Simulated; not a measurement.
**CH2B2F−: structure from calculated spectroscopic constants**

These gas-phase data were calculated for one isomer of CH2B2F− at r2SCAN-D4/def2-SVPD (harmonic, unscaled wavenumbers; equilibrium rotational constants with average atomic masses):

- rotational constants: 28.68, 5.958, 4.933 GHz
- all wavenumbers above 1500 cm⁻¹: 3040, 2476

Candidates:

(1) `[BH-]#CBF`, a singlet
(2) `[BH2-]=C=BF`, a singlet
(3) `FB1[BH-]=C1`, a singlet

Which structure fits?

Candidate (3). The band at 3040 cm⁻¹ lies where the C–H stretch is expected; (1), (2) have no mode between 2750 and 3290 cm⁻¹.

The same quantities for all candidates:

```
     rotational constants (GHz)  wavenumbers above 1500 cm⁻¹  E above the lowest, r2SCAN-D4/def2-SVPD (kcal/mol)
(1)          56.06, 4.019, 3.75             2733, 2409, 1814                                                 0.9
(2)         235.2, 3.325, 3.279             2346, 2338, 1941                                                15.2
(3)         28.68, 5.958, 4.933                   3040, 2476                                                 0.0
```

Each candidate is one conformer. Programs: an electronic-structure code.

Timing: 6 timed runs behind this (inputs of 6 atoms) took 26 s to 2.8 min of wall time each (median 96 s), on one thread of AMD EPYC (Zen 3). Launch command: `dft run input.yaml --threads 1 --pin off --max-ram 2610MiB --events-out events.jsonl --progress --plain --runs-dir runs`. The hosts were shared with other jobs. The program was a development build.
